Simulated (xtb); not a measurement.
C4H12N2Sb, charge +1, quintet, geometry from GFN2-xTB of the parent state (a higher spin typed on purpose: for a closed-shell molecule this is an excited state).

Here is a job for xtb.
```
$ xtb mol.xyz --gfn 1 --chrg 1 --uhf 4 --json

# file mol.xyz
19

Sb    -0.14650279    -0.09634215     0.77214499
N     -0.06896390     1.56279240    -0.29011579
C     -0.30634974     1.71613243    -1.70596610
C      0.16489784     2.81966951     0.39192350
H     -1.05302182     2.49861114    -1.86086738
H      0.60193205     2.01726531    -2.23426893
H     -0.68699595     0.79030343    -2.12997195
H      1.08527856     3.28091522     0.02455244
H     -0.65846276     3.51339165     0.20895256
H      0.26260304     2.66062157     1.46624827
N      0.23929888    -1.45077788    -0.60763710
C     -0.16808084    -2.82176269    -0.37514750
C      0.97826072    -1.27427496    -1.83535019
H     -0.87210739    -3.14073106    -1.14807412
H      0.69616818    -3.48859607    -0.40767951
H     -0.65393944    -2.91796951     0.59629572
H      1.76493897    -2.03044509    -1.89130198
H      0.33636957    -1.40022586    -2.71106293
H      1.44416626    -0.29237831    -1.86070476
```

Task: Estimate the partial charges in atom order that GFN1-xTB (xtb) returns for this input.

Result: Sb1 0.35, N2 -0.18, C3 0.04, C4 0.05, H5 0.08, H6 0.09, H7 0.05, H8 0.09, H9 0.09, H10 0.01, N11 -0.18, C12 0.05, C13 0.04, H14 0.09, H15 0.09, H16 0.01, H17 0.08, H18 0.09, H19 0.05

Task: Estimate the total energy that GFN1-xTB returns for this input.

Result: -23.0668 Eh
